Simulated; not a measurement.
`[InH2][B]1CO1` + `N=C=O` → `O=C=[N][InH2]` + `B1CO1` at 500 K and 1 bar (cleavage of the In–B bond).

Isolated molecules relaxed with PBE0-D4/def2-TZVP; ΔE leaves out vibrations. CBS: MP2 limit from def2 TZ/QZ plus the TZ coupled-cluster correction, frozen cores. This one scheme is used for every species. Elements past krypton have def2 core potentials. For In outer-core shells are correlated without core-valence functions, which leaves a few kJ/mol of doubt a bond. One conformer a species, not always the lowest.

```tsv
species	CCSD(T)/CBS energy (Eh)	H − E (kJ/mol)	S (J/(mol·K))
`[InH2][B]1CO1`	-330.19118	159.3	384.3
`N=C=O`	-168.51995	77.7	264.2
`O=C=[N][InH2]`	-358.93890	100.6	373.4
`B1CO1`	-139.80191	134.2	278.3
```

H − E and S are ideal-gas, rigid-rotor, harmonic terms from PBE0-D4/def2-TZVP, for one conformer and one mirror image of each species. 1 Eh = 2625.50 kJ/mol, R = 8.31446 J/(mol·K).

Problem. By hand: ΔE, ΔH, ΔS and ΔG.

Solution. ΔE = (-358.93890) + (-139.80191) − (-330.19118) − (-168.51995) = -0.02968 Eh = -77.9 kJ/mol. Δ(H − E) = 100.6 + 134.2 − 159.3 − 77.7 = -2.2, so ΔH = -80.1 kJ/mol. ΔS = 373.4 + 278.3 − 384.3 − 264.2 = 3.2 J/(mol·K). ΔG = -80.1 − 500 × (3.2)/1000 = -81.7 kJ/mol.

Problem. By hand: the equilibrium constant, and the temperature at which ΔG would vanish if ΔH and ΔS stayed fixed.

Solution. log₁₀ K = −ΔG/(RT ln 10) = 8.5. ΔH and −TΔS have one sign here, so there is no such temperature. One of them is within its doubt of zero, so this could turn.

The number of gas molecules stays the same, so ΔS is small and ΔH decides. A doubt of 5 kJ/mol in ΔE shifts log₁₀ K by 0.5 here. Other conformers and mirror images would add mixing entropy, several J/(mol·K) or more a flexible species. These are equilibria of isolated gas molecules and say nothing of rates. Largest T1 diagnostic: 0.018 (customary marks: 0.02 for closed shells, 0.045 for open ones).

Wall times of runs on species here (4 to 8 atoms): PBE0-D4/def2-TZVP relaxation (4 runs), 10 to 44 s each; PBE0-D4/def2-TZVP vibrational analysis (4 runs), 16 s to 2.4 min each. They ran on 2 to 4 threads of Arm Neoverse V1 or Intel Xeon 6975P-C (where recorded). Some hosts were shared with other jobs. The program was a development build.
